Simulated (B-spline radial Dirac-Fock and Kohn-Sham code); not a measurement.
Magnetic form factor of the 4f shell of Th³⁴⁺

System: Th³⁴⁺, 1s2 2s2 2p6 3s2 3p6 3d10 4s2 4p6 4d10 4f10.

Method: Dirac-Fock densities. Computed with a radial finite-basis atomic code. ⟨j_K⟩ is the integral of the 4f radial density with the spherical Bessel function j_K(4πsr), s = sin θ/λ.

Hund's rules give S = 2, L = 6, J = 8 for 4f10, so g = 1.250, and the dipole approximation is F = ⟨j0⟩ + C₂⟨j2⟩ with C₂ = (2 − g)/g = 0.600.

```tsv
s (Å⁻¹)	⟨j0⟩	⟨j2⟩	⟨j4⟩	⟨j6⟩	F (dipole)
0	1.0000	0.0000	0.0000	0.0000	1.0000
0.04	0.9985	0.0006	0.0000	0.0000	0.9988
0.05	0.9976	0.0010	0.0000	0.0000	0.9982
0.06	0.9965	0.0014	0.0000	0.0000	0.9974
0.07	0.9953	0.0019	0.0000	0.0000	0.9964
0.09	0.9922	0.0031	0.0000	0.0000	0.9941
0.11	0.9884	0.0046	0.0000	0.0000	0.9912
0.14	0.9813	0.0075	0.0000	0.0000	0.9858
0.17	0.9725	0.0109	0.0000	0.0000	0.9791
0.21	0.9584	0.0165	0.0001	0.0000	0.9683
0.25	0.9415	0.0231	0.0002	0.0000	0.9554
0.31	0.9115	0.0347	0.0005	0.0000	0.9323
0.38	0.8699	0.0505	0.0011	0.0000	0.9002
0.47	0.8078	0.0735	0.0025	0.0001	0.8519
0.58	0.7221	0.1037	0.0053	0.0002	0.7843
0.71	0.6130	0.1393	0.0108	0.0005	0.6966
0.88	0.4691	0.1803	0.0216	0.0016	0.5773
1.08	0.3142	0.2136	0.0390	0.0044	0.4424
1.32	0.1660	0.2277	0.0634	0.0107	0.3026
```

Radial moments of the shell: ⟨r²⟩ = 0.1308, ⟨r⁴⟩ = 0.02812, ⟨r⁶⟩ = 0.009056 in powers of bohr.
